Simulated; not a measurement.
Geometry optimisation, DFT LDA, scalar-relativistic, plane waves, PAW.

Input file:

```yaml
crystal:
  lattice:
    - [7.5, 0.0, 0.0]
    - [-3.75, 6.495191, 0.0]
    - [0.0, 0.0, 13.9]
  atoms:
    - { symbol: Pt, position: [0.0, 0.0, 0.17625899] }
    - { symbol: Se, position: [0.33333333, 0.16666665, 0.28057554] }
    - { symbol: Se, position: [0.16666665, 0.33333331, 0.07194245] }
    - { symbol: Pt, position: [-2.0e-08, 0.49999996, 0.17625899] }
    - { symbol: Se, position: [0.33333331, 0.66666662, 0.28057554] }
    - { symbol: Se, position: [0.16666664, 0.83333327, 0.07194245] }
    - { symbol: Pt, position: [0.5, 0.0, 0.17625899] }
    - { symbol: Se, position: [0.83333333, 0.16666665, 0.28057554] }
    - { symbol: Se, position: [0.66666665, 0.33333331, 0.07194245] }
    - { symbol: Pt, position: [0.49999998, 0.49999996, 0.17625899] }
    - { symbol: Se, position: [0.83333331, 0.66666662, 0.28057554] }
    - { symbol: Se, position: [0.66666664, 0.83333327, 0.07194245] }
    - { symbol: P, position: [0.16666664, 0.83333327, 0.34244604], spin: 1.0 }
magnetization:
  spin_polarized: true
basis:
  ecutwfc: 420.0
kpoints:
  mp_grid: { grid: [2, 2, 1] }
hamiltonian:
  xc: lda
scf:
  occupations: { method: gaussian, width: 0.02 }
  lower_state_search: "off"
relax:
  f_tol: 0.03
  max_steps: 60
  adjacent_minimum: "off"
```

Launched with:

```bash
$ dft run input.yaml --threads 4 --pin off --max-ram 10240MiB --backend cpu --events-out ev --progress --plain --runs-dir out
```

Question: Where does it end, and by what steps?

Answer: It converged. Limits of this set-up: coarse k mesh, slab without dipole correction, a typed lattice constant that wasn't relaxed here. After 6 steps the energy has fallen by 1.970 eV; P13 moved furthest, 0.36 Å.

```tsv
step	energy less start (eV)	largest force component (eV/Å)	accepted
0	0.0000	1.864	yes
1	-1.5620	1.551	yes
2	-1.8997	0.527	yes
3	-1.9292	0.423	yes
4	-1.9697	0.080	yes
5	-1.9702	0.032	yes
6	-1.9705	0.010	yes
```

```xyz
13
Lattice="7.5000 0.0000 0.0000 -3.7500 6.4952 0.0000 0.0000 0.0000 13.9000" Properties=species:S:1:pos:R:3
Pt -0.009 0.005 2.405
Se 1.875 0.940 3.748
Se -0.037 2.143 1.164
Pt -1.875 3.237 2.405
Se -0.123 4.401 3.748
Se -1.875 5.413 1.140
Pt 3.759 0.005 2.405
Se 5.625 1.083 3.675
Se 3.787 2.143 1.164
Pt 1.875 3.248 2.269
Se 3.873 4.401 3.748
Se 1.875 5.456 1.164
P -1.875 5.413 5.124
```

Whether the end is a true minimum wasn't checked by a vibrational analysis.

Run time: 41 s on 4 threads of Intel(R) Xeon(R) 6975P-C (Granite Rapids) (shared host), peak memory 1.6 GiB.
